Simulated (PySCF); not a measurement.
Nuclear repulsion and electron count by hand

System: FK, triplet, at the geometry of the source list (a higher spin typed on purpose: for a closed-shell molecule this is an excited state). Level: BHANDHLYP/6-31G** (PySCF). Sums are taken with unrounded values, so a last digit can differ.

Coordinates (Å):

```
atom         x         y         z
----  --------  --------  --------
K1    -0.53980  -0.44520  -0.72920
F2     0.53980   0.44520   0.72920
```

Question: Work out the nuclear repulsion energy and the numbers of alpha and beta electrons.

Answer: In atomic units each pair adds Z_i Z_j / r_ij, with r in bohr (1 bohr = 0.529177 Å).
| pair | r (Å) | r (bohr) | Z_i Z_j | term (Eh) |
|---|---|---|---|---|
| K1-F2 | 2.0212 | 3.8195 | 171 | 44.7699 |
The sum is 44.7699 Eh; PySCF gives 44.7699 Eh. The atomic numbers add up to 28, so at charge +0 there are 28 electrons; multiplicity 3 means 2 unpaired, so 15 alpha and 13 beta.
